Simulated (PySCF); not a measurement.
Geometry (Å), X unknown:
```csv
atom,x,y,z
X1,-0.05,0.02,-2.60
N2,-0.05,0.05,-0.59
C3,-0.77,0.77,0.26
C4,-0.43,0.44,1.58
C5,0.55,-0.53,1.46
N6,0.74,-0.73,0.15
H7,-1.50,1.49,-0.11
H8,-0.84,0.86,2.50
H9,1.12,-1.08,2.21
H10,1.37,-1.37,-0.31
F11,-0.04,0.00,-4.52
```

Total charge 0, multiplicity 1, PBE0-D3(BJ)/def2-SVP geometry.

GIAO shieldings of the other atoms, PBE0, x2c-TZVPall-2c with free s on X and pcSseg-1 elsewhere, two-component X2C with screened spin–orbit coupling, gas phase (PySCF).

```csv
atoms,spin-free (ppm),with spin–orbit (ppm)
F11,497.5,486.8
N2,5.8,16.4
N6,42.0,41.7
C3,37.9,38.7
C4,72.4,71.5
C5,52.9,52.9
H7,23.48,23.30
H8,24.63,24.60
H9,23.83,23.63
H10,21.99,21.86
```

The difference holds spin–orbit coupling and the nuclei's own spin-dependent field terms, which count from fluorine on.

Task: What is X, and roughly what is its own shielding with spin–orbit coupling?

Result: X is gold (Au); σ = 12443 ppm at X1. The compound is Au(pzH)F ([F][Au]<-[n]1ccc[nH]1, C3H4AuFN2).

Of two timed runs behind this (inputs of 11 atoms), the shorter took 65 s of wall time and the longer 4.5 min, on one thread of Intel Xeon 6975P-C. The hosts were shared with other jobs, which can slow a run.
